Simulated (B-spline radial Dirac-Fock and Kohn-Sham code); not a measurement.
Atomic neptunium: differential elastic cross section for electrons at 457 eV

The computed values come from a radial atomic solver: relativistic (Dirac) partial waves in the static field of the Dirac-Fock atom with Furness-McCarthy exchange, without polarisation or absorption potentials.

```tsv
θ (°)	dσ/dΩ (a₀²/sr)	Sherman function
0	284	0.000
0.5	282	0.000
1	275	0.000
2	250	0.000
4	176	0.000
8	59.3	0.000
12	21.4	0.006
16	11.0	0.016
24	4.79	0.025
32	1.58	-0.009
45	0.559	-0.084
60	1.14	0.095
75	0.0567	0.613
90	0.467	-0.214
105	0.465	-0.148
120	0.00364	-0.005
135	0.239	0.041
150	0.0344	-0.151
165	0.569	-0.020
180	1.39	0.000
```

Question: What integrated cross sections go with this distribution?

Answer: The total elastic cross section is 20.7 a₀², the first transport cross section 4.34 a₀² and the second, weighted with (3/2) sin²θ, 6.18 a₀². The mean deflection is ⟨1 − cos θ⟩ = 0.210, and 8.9 % of the collisions scatter beyond 90°.

On this grid of angles the cross section has minima near 45°, 75°, 120°, 150°, from interference among the few low partial waves with large phase shifts.

Phase shifts modulo π (rad) for κ = −1 to −5: 0.658, 1.421, -0.960, -0.435, 0.073.
